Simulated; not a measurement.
Correlation energies from several functionals, in hartree. Species: Hg [Hg]; As4+ [Ar] 3d10 4s1; Rg [Rn] 5f14 6d10 7s1; Ra2+ [Rn]; Ti21+ 1s1. Method: non-relativistic Kohn-Sham, r2SCAN, spin-polarised, spherical densities, point nucleus; meta-GGA in the generalised Kohn-Sham scheme; computed with a radial shooting solver on a logarithmic mesh with Libxc functionals. Every spin shell is full or empty, so the densities are truly spherical. Functionals are evaluated on that one density, not self-consistently.

| functional | Hg | As4+ | Rg | Ra2+ | Ti21+ |
|---|---|---|---|---|---|
| PW92 | -8.3229 | -2.7573 | -12.087 | -9.1250 | -0.061025 |
| Chachiyo | -8.2312 | -2.7185 | -11.968 | -9.0290 | -0.060705 |
| LYP | -4.3445 | -1.4515 | -6.1978 | -4.7176 | 0 |
| P86 | -5.5126 | -1.6419 | -8.2142 | -6.0640 | -0.028430 |
| PW91 | -5.2599 | -1.5768 | -7.8515 | -5.7881 | -0.010421 |
| OP (B88) | -4.2559 | -1.4096 | -6.1179 | -4.6350 | 0 |
| revTPSS | -4.9465 | -1.4676 | -7.3960 | -5.4382 | 0 |
| SCAN | -4.9423 | -1.4467 | -7.3974 | -5.4123 | 0 |
| B95 | -6.0738 | -1.7598 | -9.1883 | -6.7271 | 0 |

Time and hardware: 5 timed runs behind this needed 0.03 to 0.28 s of wall time each (median 0.19 s), on one thread (processor not recorded).
